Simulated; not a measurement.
`[CH3][AlH][Cl]` + `C/C(F)=C(\F)C(F)(F)F` → `[CH3][Al]([CH3])[Cl]` + `F/C=C(\F)C(F)(F)F`  (formal exchange of groups at the Al–H bond)

Computed with an electronic-structure code on PBE0-D4/def2-TZVP structures; ΔE is electronic, products minus reactants. CCSD(T)/CBS is the MP2 limit (def2-TZVPP, def2-QZVPP) plus CCSD(T) − MP2 in def2-TZVPP, frozen cores. Double bonds are as drawn, so ΔE can hold a change between cis and trans. DFT in def2-TZVPP.

```json
{"level": "LDA (SPW92)", "ΔE (kJ/mol)": "-19.8"}
{"level": "PBE0", "ΔE (kJ/mol)": "-28.0"}
{"level": "HF/def2-QZVPP", "ΔE (kJ/mol)": "-23.9"}
{"level": "CCSD/CBS(def2)", "ΔE (kJ/mol)": "-29.8"}
```

Task: What does CCSD(T)/CBS give? (Estimate.)

Result: the program gave: -30.0 kJ/mol. The listed levels differ from it by 10.2, 2.0, 6.1, 0.2 kJ/mol.

Largest T1 diagnostic among the species: 0.013.

Leaving LDA and LC-ωPBE aside and taking each functional with its dispersion term where it has one, the values, not all of them listed here, spread over 10.8 kJ/mol, from B2PLYP to B97M-V. LDA lies +9.2 kJ/mol from PBE without D4. At CCSD(T), def2-SVP lies +20.6 kJ/mol from the extrapolated value and def2-TZVPP +2.1 kJ/mol. In def2-TZVPP, CCSD(T) changes the Hartree–Fock value by −4.9 kJ/mol (the triples alone add −0.2 kJ/mol) and MP2 changes it by −6.9 kJ/mol.

CCSD(T)/CBS has its own doubt, a few kJ/mol and more with outer-core shells, so smaller differences from it don't rank the levels.

Wall-clock times of runs on species here (7 to 12 atoms): PBE0-D4/def2-TZVPP single point (4 runs), 2.2 to 5.5 s each on 2 to 8 threads, plus one NVIDIA H100 GPU for one of the runs; PBE0-D4/def2-TZVP vibrational analysis (4 runs), 58 s to 3.2 min each on 2 to 8 threads, plus one NVIDIA H100 GPU for one of the runs. They ran on AMD EPYC 7R13 or Arm Neoverse V1 (where recorded). Some hosts and some GPUs were shared, so the times are rough. The program was a development build.
